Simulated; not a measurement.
Exchange energies: the exact (Fock) value of the Kohn-Sham orbitals and density-functional approximations, as 100 (|E| - |E exact|)/|E exact|, negative where the magnitude is too small. Species: Am2+ [Rn] 5f7; Bi4+ [Xe] 4f14 5d10 6s1; W62+ [Ne] 3s2; Se4+ [Ar] 3d10 4s2. Calculated with a radial shooting solver on a logarithmic mesh with Libxc functionals: non-relativistic Kohn-Sham, LDA (Slater exchange, Perdew-Wang correlation), spin-polarised, spherical densities, point nucleus. Every spin shell is full or empty, so the densities are truly spherical. Functionals are evaluated on that one density, not self-consistently.

| functional | Am2+ | Bi4+ | W62+ | Se4+ |
|---|---|---|---|---|
| exact (hartree) | -454.461 | -365.011 | -131.425 | -84.0133 |
| LDA | -3.51 | -3.76 | -7.55 | -5.60 |
| RPBE | -0.23 | -0.24 | -0.07 | -0.01 |
| PW91 | +0.04 | +0.02 | -0.17 | +0.13 |
| PW86 | -0.45 | -0.43 | +0.30 | +0.20 |
| OPTX | +2.10 | +1.93 | +0.23 | +0.95 |
| B86b | -0.01 | -0.03 | +0.01 | +0.19 |
| G96 | +0.48 | +0.45 | +0.14 | +0.44 |
| EV93 | -0.55 | -0.53 | +0.94 | +0.22 |
| TPSS | -0.47 | -0.45 | +0.03 | +0.03 |
| SCAN | +0.02 | +0.04 | +0.15 | +0.30 |
| r2SCAN | -0.22 | -0.20 | -0.19 | +0.04 |
| TASK | -1.69 | -1.79 | -3.16 | -2.44 |
| MVS | +0.04 | +0.06 | -0.51 | +0.08 |

Run times: 4 timed runs behind this took 0.09 to 0.3 s of wall time each, on one thread (processor not recorded).
